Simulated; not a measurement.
## A barrier at the coupled-cluster level

Start structure (CH8FNSi, closed shell), relaxed at PBE0-D4/def2-TZVP:

Si1  (-1.271, -0.573, 0.184)
F2  (-0.452, -1.631, -0.715)
H3  (-2.696, -0.996, 0.108)
H4  (-0.797, -0.718, 1.582)
C5  (-1.036, 1.141, -0.471)
H6  (1.816, -1.044, -0.249)
N7  (2.097, -0.238, 0.297)
H8  (-1.630, 1.849, 0.114)
H9  (0.018, 1.413, -0.389)
H10  (-1.351, 1.214, -1.514)
H11  (2.912, 0.162, -0.151)
H12  (2.392, -0.579, 1.204)
(Å)

The step: CH₅FSi ([CH3][SiH2][F]) + NH₃ → CH₇NSi ([CH3][SiH2][NH2]) + HF; bonds formed: Si1–N7, F2–H6; bonds broken: Si1–F2, H6–N7. Program: an electronic-structure code. Basis: def2-TZVPP and def2-QZVPP. Cores are frozen in the correlated methods. Extrapolation: Hartree–Fock as exp(−7.88 √X), correlation as X^−2.97. Energies below are by CCSD(T) at an estimated basis limit (MP2 extrapolated from triple and quadruple zeta, plus CCSD(T) − MP2 in triple zeta).

What are the electronic barrier and the energy of the step, from the start structure to the end structure? (An estimate is asked for; the value comes from the calculation.)

Computed: Barrier 1.490 eV; step energy 0.643 eV (uphill); reverse barrier, their difference, 0.847 eV. Barrier and step energy count from the start structure, the reverse barrier from the end structure.

The saddle point: One imaginary mode of 539i cm⁻¹.
```json
{"pair": "Si1–N7", "start (Å)": "3.39", "saddle (Å)": "1.87", "end (Å)": "1.76"}
{"pair": "F2–H6", "start (Å)": "2.39", "saddle (Å)": "1.29", "end (Å)": "0.96"}
{"pair": "Si1–F2", "start (Å)": "1.61", "saddle (Å)": "2.14", "end (Å)": "3.59"}
{"pair": "H6–N7", "start (Å)": "1.01", "saddle (Å)": "1.15", "end (Å)": "1.68"}
```

Zero-point energy (harmonic, PBE0-D4): ZPE is 2.519 eV at the start and 2.495 eV at the saddle, so the barrier goes from 1.490 to 1.466 eV.

The T1 diagnostic stays at or below 0.012.

The step is the kind of exchange with an N–H group that builds nitride films in atomic layer and chemical vapour deposition.

Labels in which every atom is bracketed show which atoms are joined, not bond orders.

For scale, one of the runs: CCSD(T)/def2-TZVPP, 247 basis functions, launched by `dft run in.yaml --threads 4 --pin off --events-out ev --progress --plain --max-ram 9574MiB`. Time: 3.7 min of wall clock on 4 CPU threads of an AMD EPYC; the host was shared. Peak host memory: 5.2 GiB.
